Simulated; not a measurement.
Reactions of `C=C1O[SiH]1N`.

Calculated with an electronic-structure code (gas phase, PBE0-D4/def2-TZVP geometries, no zero-point term in ΔE). CBS: MP2 limit from def2 TZ/QZ plus the TZ coupled-cluster correction, frozen cores. This one scheme is used for every species, atoms too. For atomizations the MP2-based limit and the directly extrapolated one differ by several kJ/mol either way, and by 10 to 25 for some Ge, Se and Sn compounds, so smaller differences from it don't rank the levels. DFT in def2-TZVPP. Open shells (•) are unrestricted, without spin–orbit coupling. Spin–orbit coupling would lower the free atoms: a little for C, O, Si. One conformer a species, not always the lowest.

```tsv
reaction	PBE0-D4 (kcal/mol)	r2SCAN-D4 (kcal/mol)	CCSD(T)/CBS(def2) (kcal/mol)
`C=C1O[SiH]1N` → `C1=NCO[SiH2]1`	-4.6	-2.1	-4.1
`C=C1O[SiH]1N` → `CO[SiH2]C#N`	-7.8	-8.0	-14.8
`C=C1O[SiH]1N` → 2 C• + 5 H• + N• + O• + Si•	941.5	942.3	939.0
`C=C1O[SiH]1N` + `COCF` → `C=C1O[SiH2]1` + `COC(N)F`	23.2	23.6	25.0
`C=C1O[SiH]1N` + H₂ → `C=C1O[SiH2]1` + NH₃	13.8	15.4	14.6
`C=C1O[SiH]1N` + CH₃OH → `C=C1O[SiH]1OC` + NH₃	-6.4	-7.4	-7.4
`C=C1O[SiH]1N` → `O=C=NC[SiH3]`	7.6	8.5	12.5
`C=C1O[SiH]1N` → `NC1=C[SiH2]O1`	-2.5	0.1	1.3
`C=C1O[SiH]1N` → `O[SiH2]C1=NC1`	18.1	19.9	16.7
`C=C1O[SiH]1N` → `[SiH3]C1=NCO1`	43.5	46.8	45.9
```

Largest T1 diagnostic: 0.016, for `C=C1O[SiH2]1`.

Wall-clock times of runs on species here (2 to 12 atoms): PBE0-D4/def2-TZVPP single point (14 runs), 0.05 to 3.9 s each; PBE0-D4/def2-TZVP vibrational analysis (11 runs), 0.15 s to 3.2 min each. They ran on 2 to 4 threads of various AMD EPYC, Arm Neoverse and Intel Xeon processors (where recorded). Some hosts were shared, so the times are rough. The program was a development build.
